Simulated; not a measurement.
Two structures of CH10AlNO, singlet, reached by relaxing down either side of one saddle point (PBE0-D4/def2-TZVP). Energies are electronic, without zero-point energy. Basis: def2-TZVPP and def2-QZVPP; cores frozen in the correlated methods. Extrapolation: Hartree–Fock as exp(−7.88 √X), correlation as X^−2.97. First:

```xyz
14
angstrom
Al -0.4460 -0.5294 0.5025
C 0.5480 -2.2289 0.5379
H -1.4351 -0.3110 -0.7738
H -1.0227 0.0768 1.8725
H -1.8036 2.8326 -1.0652
O -1.1017 2.2500 -1.3637
H 1.6359 0.5641 -0.6309
N 0.9511 0.8838 0.0459
H 1.0221 -2.4587 -0.4226
H 1.3315 -2.2374 1.3035
H -0.1183 -3.0676 0.7652
H -1.4531 1.3444 -1.2691
H 0.4409 1.6735 -0.3685
H 1.4512 1.2076 0.8662
```

Second:

```xyz
14
angstrom
Al -0.6008 0.7389 -0.2190
C 1.1029 -2.4511 0.7207
H -1.1376 -0.1941 -1.4046
H -1.1365 0.5906 1.2828
H -2.4872 2.4308 0.0981
O -1.9226 2.2499 -0.6619
H 1.5011 -1.4783 0.4303
N 1.0647 1.3514 -0.3971
H 1.4552 -3.2126 0.0249
H 1.4360 -2.6957 1.7294
H 0.0133 -2.4192 0.6988
H -2.4933 1.9858 -1.3924
H 1.6026 1.3220 -1.2471
H 1.6024 1.7815 0.3368
```

Task: Which bonds change from the first to the second?

Result: CH₈AlN ([CH3][AlH2][NH3]) + H₂O → AlNH₆O ([NH2][AlH2][OH2]) + CH₄; bonds formed: Al1–O6, C2–H7; bonds broken: Al1–C2, H7–N8.

Task: Give the saddle point's structure and its height above each. (An estimate is asked for; the value comes from the calculation.)

Result: The calculation gives: 153.1 kJ/mol above the first and 168.7 kJ/mol above the second (CCSD(T) at an estimated basis limit (MP2 extrapolated from triple and quadruple zeta, plus CCSD(T) − MP2 in triple zeta)).
```
14
angstrom
Al -0.5113 0.0160 -0.0053
C 0.7311 -1.7546 0.5146
H -1.2048 -0.5574 -1.3307
H -1.2083 0.2532 1.4175
H -2.1005 2.1168 0.1790
O -1.5333 1.9403 -0.5788
H 1.2650 -0.4513 0.1347
N 1.2422 0.7827 -0.2253
H 1.2380 -2.3692 -0.2359
H 1.2492 -1.8687 1.4718
H -0.2550 -2.2201 0.6578
H -2.1153 1.6644 -1.2945
H 1.6029 0.9939 -1.1455
H 1.6003 1.4538 0.4404
```

The search had been set up for a ligand exchange through a proton shuttle (forming Al1–O6, H5–N8, C2–H7, breaking Al1–C2, H5–O6, H7–N8); from that guess it ended on this step instead.

T1 diagnostic: at most 0.010.

Labels in which every atom is bracketed show which atoms are joined, not bond orders.

For scale, one of the runs: CCSD(T)/def2-TZVPP, 275 basis functions, launched by `dft run in.yaml --threads 8 --pin off --events-out ev --progress --plain --max-ram 19148MiB`. Hardware: 8 CPU threads of an Intel Xeon 6975P-C, shared host. Wall time 26 s; peak host memory 8.4 GiB.
